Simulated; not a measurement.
Reactions of BF$_{2}$H$_{2}$N (`NB(F)F`).

Gas-phase electronic energies from the program, PBE0-D4/def2-TZVP geometries. CCSD(T)/CBS is the MP2 limit (def2-TZVPP, def2-QZVPP) plus CCSD(T) − MP2 in def2-TZVPP, frozen cores. This one scheme is used for every species. Functionals use def2-TZVPP. def2 core potentials past Kr. For Te outer-core shells are correlated without core-valence functions, which leaves a few kJ/mol of doubt a bond. Each species was taken in one conformer, which may not be the lowest.

```csv
reaction,r2SCAN-D4 (kcal/mol),ωB97M-V (kcal/mol),B2PLYP (kcal/mol),PBE-D4 (kcal/mol),CCSD(T)/CBS(def2) (kcal/mol)
`NB(F)F` + CH₃OH → `COB(N)F` + H–F,5.4,5.0,5.6,5.0,3.8
`NB(F)F` + `O[SiH3]` → `FB(F)O[SiH3]` + NH₃,-4.1,-4.1,-4.2,-3.1,-4.8
`NB(F)F` + H₂S → `FB(F)S` + NH₃,11.9,13.0,13.2,10.8,12.5
`NB(F)F` + H₂Te → `NB(F)[TeH]` + H–F,25.8,26.1,26.5,22.6,23.0
```

Largest T1 diagnostic: 0.013, for `FB(F)S`.

Wall-clock times of runs on species here: PBE0-D4/def2-TZVP vibrational analysis (10 runs), 1.2 to 91 s each. They ran on 2 threads of AMD EPYC 7R13 or Arm Neoverse V2 (where recorded). Some shared hosts; development build.
